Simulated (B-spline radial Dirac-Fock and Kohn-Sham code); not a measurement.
# Core-hole lifetimes of Cm⁺

System: Cm⁺, configuration 1s2 2s2 2p6 3s2 3p6 3d10 4s2 4p6 4d10 4f14 5s2 5p6 5d10 5f6 6s2 6p6 6d1 7s2 (not the ground configuration).

Model: independent-particle rates on relativistic LDA orbitals of the hole state (multipoles up to L = 3, Coulomb Auger matrix elements, transition energies from Dirac-Fock). Program: an atomic code on a B-spline grid.

Partial widths are in eV. Coster-Kronig decay leaves a hole in the same principal shell; its rates are the weakest part of the model, often 1.5 to 2.5 times too large and more for N holes. Holes without an open Auger channel, or with an unreliable SCF state, are not listed.

```tsv
hole	radiative	Auger	Coster-Kronig	total	fluorescence yield	lifetime (fs)
K	108	2.22	0	110	0.980	0.00599
L1	3.06	2.31	11.5	16.9	0.181	0.0390
L2	5.24	3.14	2.53	10.9	0.480	0.0603
L3	4.37	4.82	0	9.18	0.476	0.0717
M1	0.151	1.75	18.1	20.0	0.00753	0.0328
M2	0.162	1.85	13.4	15.4	0.0105	0.0427
M3	0.182	2.67	8.61	11.5	0.0159	0.0574
M4	0.240	3.67	0.350	4.26	0.0564	0.155
M5	0.221	3.94	0	4.16	0.0531	0.158
N1	0.00952	0.519	14.7	15.2	0.000625	0.0433
N2	0.0116	0.556	11.9	12.4	0.000936	0.0530
N3	0.00818	0.634	8.67	9.31	0.000878	0.0707
N4	0.00539	0.760	5.20	5.96	0.000904	0.110
N5	0.00412	0.869	5.61	6.48	0.000636	0.102
N6	0.000186	0.447	0	0.447	0.000416	1.47
N7	0.000167	0.524	0	0.524	0.000318	1.26
```

Values without a named source are computed, but for edge energies of neutral atoms, which are taken from tables.
